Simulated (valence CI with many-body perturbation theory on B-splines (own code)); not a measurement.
# E1 line list for Ts84+

Calculated by valence CI with perturbative core correlation (CI+MBPT): five valence electrons over a frozen Dirac-Fock core [Ar] 3d10, radial functions for each j: 11 s, 11 p, 10 d, 8 f, 5 g, 2 h, with the one-electron correlation potential Σ1 (screened to all orders), the two-electron term Σ2, the three-electron term Σ3, Breit, model QED; selected single and double excitations, second order for the rest, scaled by the run's own slope (own B-spline code, finite nucleus).

No measured spectrum was set against this ion. As an estimate, large intervals hold to a few tenths of a per cent, small ones and those within an open d or f shell to about a per cent. Among the levels kept, up to 2300 cm⁻¹ of a level comes from second order outside the variational space, and about a tenth of that is noise between levels of different J, which matters for small intervals. The start configuration was taken from a lighter ion of the sequence.

Lines 201 to 250 of 600 in falling wavelength, among levels below 201.04 Ry, chosen from the strongest by gf and those to the six lowest levels. Wavelengths and rates use the calculated energies. Electric multipoles are in the length gauge, E1 and E2 with the static RPA response of the core. Weak lines are less certain than strong ones. Lines between different terms over intervals too small for the method are left out, as are lines whose strength nearly cancels. Where a level lies close to another of its J and parity, the split of strength between their lines is uncertain. The highest levels of a list are the least certain.

Levels are named by their leading jj configuration (3d3/2^4 stands for four electrons in 3d with j = 3/2), which in mixed levels can hold well under half, so a name can repeat and another be missing. Letters in brackets count levels of one name in rising energy.

```
λ vac (nm)                               Upper                               Lower   A (s⁻¹)  S (a.u.) with core polarisation  S without
     3.013  (4s 4p1/2^2 4p3/2 4f7/2) J=7/2 [a]  (4s 4p1/2^2 4p3/2 4d5/2) J=5/2 [a]  5.87e+11                         6.33e-02   6.54e-02
     3.011      (4s^2 4p1/2 4d3/2 4f7/2) J=3/2      (4s^2 4p1/2 4d3/2 4d5/2) J=1/2  6.70e+11                         3.61e-02   3.73e-02
     3.010  (4s^2 4p1/2 4d3/2 4f7/2) J=7/2 [a]  (4s^2 4p1/2 4d3/2 4d5/2) J=5/2 [a]  5.84e+11                         6.29e-02   6.50e-02
     3.002      (4s 4p1/2^2 4d3/2 4f7/2) J=7/2  (4s 4p1/2^2 4d3/2 4d5/2) J=5/2 [a]  6.05e+11                         6.46e-02   6.67e-02
     3.001      (4s 4p1/2^2 4d3/2 4f7/2) J=5/2  (4s 4p1/2^2 4d3/2 4d5/2) J=3/2 [a]  6.48e+11                         5.19e-02   5.36e-02
     2.996  (4s^2 4p1/2 4d3/2 4f7/2) J=9/2 [a]  (4s^2 4p1/2 4d3/2 4d5/2) J=7/2 [a]  6.17e+11                         8.19e-02   8.46e-02
     2.987      (4s^2 4p1/2 4d3/2 4f7/2) J=3/2  (4s^2 4p1/2 4d3/2 4d5/2) J=3/2 [a]  3.46e+11                         1.82e-02   1.88e-02
     2.986  (4s^2 4p1/2 4p3/2 4f7/2) J=5/2 [a]  (4s^2 4p1/2 4p3/2 4d5/2) J=3/2 [a]  8.46e+11                         6.67e-02   6.90e-02
     2.984  (4s^2 4p1/2 4d3/2 4f7/2) J=7/2 [a]  (4s^2 4p1/2 4d3/2 4d5/2) J=7/2 [a]  2.38e+11                         2.50e-02   2.58e-02
     2.982  (4s^2 4p1/2 4p3/2 4f7/2) J=7/2 [b]  (4s^2 4p1/2 4p3/2 4d5/2) J=5/2 [a]  3.17e+11                         3.32e-02   3.43e-02
     2.980  (4s^2 4p1/2 4d3/2 4f7/2) J=5/2 [b]  (4s^2 4p1/2 4p3/2 4f5/2) J=3/2 [b]  1.48e+11                         1.16e-02   1.20e-02
     2.978      (4s 4p1/2^2 4d3/2 4f7/2) J=9/2  (4s 4p1/2^2 4d3/2 4d5/2) J=7/2 [a]  5.87e+11                         7.65e-02   7.90e-02
     2.975  (4s^2 4p1/2 4d3/2 4f7/2) J=5/2 [a]  (4s^2 4p1/2 4d3/2 4d5/2) J=5/2 [a]  3.13e+11                         2.44e-02   2.53e-02
     2.975  (4s 4p1/2^2 4p3/2 4f7/2) J=7/2 [b]  (4s 4p1/2^2 4p3/2 4d5/2) J=7/2 [b]  8.17e+10                         8.49e-03   8.76e-03
     2.971  (4s 4p1/2^2 4p3/2 4f7/2) J=9/2 [b]  (4s 4p1/2^2 4p3/2 4d5/2) J=7/2 [b]  7.26e+11                         9.40e-02   9.71e-02
     2.965      (4s 4p1/2^2 4p3/2 4f7/2) J=3/2  (4s 4p1/2^2 4p3/2 4d5/2) J=3/2 [a]  3.28e+11                         1.69e-02   1.74e-02
     2.960  (4s 4p1/2^2 4p3/2 4f7/2) J=5/2 [a]  (4s 4p1/2^2 4p3/2 4d5/2) J=5/2 [a]  2.58e+11                         1.98e-02   2.05e-02
     2.957     (4s^2 4p1/2 4d3/2 4f7/2) J=11/2      (4s^2 4p1/2 4d3/2 4d5/2) J=9/2  6.23e+11                         9.53e-02   9.85e-02
     2.954  (4s^2 4p1/2 4d3/2 4f7/2) J=7/2 [b]  (4s^2 4p1/2 4p3/2 4f5/2) J=5/2 [b]  3.27e+11                         3.32e-02   3.44e-02
     2.954      (4s 4p1/2^2 4d3/2 4f7/2) J=5/2  (4s 4p1/2^2 4d3/2 4d5/2) J=5/2 [a]  9.30e+10                         7.10e-03   7.32e-03
     2.934     (4s^2 4p1/2 4p3/2 4f7/2) J=11/2      (4s^2 4p1/2 4p3/2 4d5/2) J=9/2  9.75e+11                         1.46e-01   1.51e-01
     2.920  (4s^2 4p1/2 4p3/2 4f7/2) J=9/2 [b]      (4s^2 4p1/2 4p3/2 4d5/2) J=9/2  2.28e+11                         2.80e-02   2.90e-02
     2.919     (4s 4p1/2^2 4p3/2 4f7/2) J=11/2      (4s 4p1/2^2 4p3/2 4d5/2) J=9/2  9.02e+11                         1.33e-01   1.37e-01
     2.915  (4s^2 4p1/2 4p3/2 4f7/2) J=9/2 [a]  (4s^2 4p1/2 4p3/2 4d5/2) J=7/2 [a]  1.10e+12                         1.34e-01   1.39e-01
     2.913  (4s^2 4p1/2 4d3/2 4f7/2) J=9/2 [b]  (4s^2 4p1/2 4p3/2 4f5/2) J=7/2 [b]  4.04e+11                         4.92e-02   5.09e-02
     2.908          (4s 4p1/2^2 4d5/2^2) J=9/2  (4s^2 4p1/2 4p3/2 4f5/2) J=7/2 [b]  1.25e+11                         1.52e-02   1.57e-02
     2.900  (4s^2 4p1/2 4p3/2 4f7/2) J=5/2 [b]  (4s^2 4p1/2 4p3/2 4d5/2) J=5/2 [a]  3.04e+11                         2.20e-02   2.27e-02
     2.898  (4s^2 4p1/2 4p3/2 4f7/2) J=7/2 [a]  (4s^2 4p1/2 4p3/2 4d5/2) J=7/2 [a]  1.29e+11                         1.24e-02   1.28e-02
     2.897  (4s 4p1/2^2 4p3/2 4f7/2) J=7/2 [b]  (4s 4p1/2^2 4p3/2 4d5/2) J=7/2 [a]  5.47e+10                         5.25e-03   5.43e-03
     2.893  (4s 4p1/2^2 4p3/2 4f7/2) J=9/2 [b]  (4s 4p1/2^2 4p3/2 4d5/2) J=7/2 [a]  2.28e+11                         2.72e-02   2.82e-02
     2.880  (4s 4p1/2^2 4p3/2 4f7/2) J=9/2 [a]      (4s 4p1/2^2 4p3/2 4d5/2) J=9/2  2.16e+11                         2.55e-02   2.63e-02
     2.862      (4s^2 4p1/2 4p3/2 4f7/2) J=3/2  (4s^2 4p1/2 4p3/2 4d5/2) J=3/2 [a]  2.60e+11                         1.20e-02   1.24e-02
     2.861  (4s^2 4p1/2 4p3/2 4f7/2) J=7/2 [b]  (4s^2 4p1/2 4p3/2 4d5/2) J=7/2 [a]  8.27e+10                         7.65e-03   7.91e-03
     2.850  (4s^2 4p1/2 4p3/2 4f7/2) J=9/2 [b]  (4s^2 4p1/2 4p3/2 4d5/2) J=7/2 [a]  4.77e+10                         5.45e-03   5.65e-03
     2.840  (4s 4p1/2^2 4p3/2 4f7/2) J=7/2 [b]  (4s 4p1/2^2 4p3/2 4d5/2) J=5/2 [a]  7.05e+10                         6.38e-03   6.58e-03
     2.795  (4s 4p1/2^2 4p3/2 4f7/2) J=5/2 [b]  (4s 4p1/2^2 4p3/2 4d5/2) J=5/2 [a]  9.02e+10                         5.83e-03   6.02e-03
     2.520  (4s^2 4p1/2 4d5/2 4f5/2) J=9/2 [b]  (4s^2 4p1/2 4p3/2 4f7/2) J=7/2 [a]  1.13e+11                         8.94e-03   9.27e-03
     2.380          (4s 4p1/2^2 4d5/2^2) J=5/2  (4s 4p1/2^2 4p3/2 4d5/2) J=3/2 [b]  9.94e+11                         3.97e-02   4.11e-02
     2.379  (4s 4p1/2^2 4d3/2 4d5/2) J=7/2 [b]  (4s 4p1/2^2 4p3/2 4d3/2) J=5/2 [b]  4.50e+11                         2.39e-02   2.48e-02
     2.374  (4s^2 4p1/2 4d5/2 4f5/2) J=9/2 [a]      (4s^2 4p1/2 4p3/2 4f5/2) J=9/2  1.65e+11                         1.09e-02   1.13e-02
     2.371  (4s^2 4p1/2 4d5/2 4f5/2) J=5/2 [b]  (4s^2 4p1/2 4d3/2 4d5/2) J=7/2 [b]  1.69e+11                         6.68e-03   6.93e-03
     2.371  (4s^2 4p1/2 4d5/2 4f5/2) J=7/2 [a]      (4s^2 4p1/2 4p3/2 4f5/2) J=9/2  1.54e+11                         8.10e-03   8.40e-03
     2.369  (4s 4p1/2^2 4p3/2 4d5/2) J=3/2 [a]          (4s 4p1/2^2 4p3/2^2) J=3/2  1.20e+12                         3.15e-02   3.27e-02
     2.364  (4s^2 4p1/2 4d3/2 4f5/2) J=3/2 [a]          (4s^2 4p1/2 4d3/2^2) J=3/2  6.49e+11                         1.69e-02   1.75e-02
     2.362  (4s 4p1/2^2 4p3/2 4d5/2) J=3/2 [a]          (4s 4p1/2^2 4p3/2^2) J=1/2  2.75e+11                         7.17e-03   7.42e-03
     2.361  (4s^2 4p1/2 4d3/2 4f7/2) J=9/2 [b]  (4s 4p1/2^2 4p3/2 4d5/2) J=7/2 [b]  2.79e+11                         1.81e-02   1.88e-02
     2.360     (4s^2 4p1/2 4d5/2 4f7/2) J=11/2  (4s^2 4p1/2 4p3/2 4f7/2) J=9/2 [b]  1.88e+11                         1.46e-02   1.51e-02
     2.358          (4s 4p1/2^2 4d5/2^2) J=9/2  (4s 4p1/2^2 4p3/2 4d5/2) J=7/2 [b]  1.25e+12                         8.08e-02   8.37e-02
     2.355  (4s 4p1/2^2 4d3/2 4d5/2) J=5/2 [b]  (4s 4p1/2^2 4p3/2 4d3/2) J=5/2 [b]  6.04e+11                         2.34e-02   2.42e-02
     2.351     (4s^2 4p1/2 4d5/2 4f7/2) J=11/2     (4s^2 4p1/2 4p3/2 4f7/2) J=11/2  7.47e+10                         5.75e-03   5.98e-03
```

The run behind this took 4.7 min of wall time on one thread of Arm Neoverse V1. The host was shared, so the time is rough.
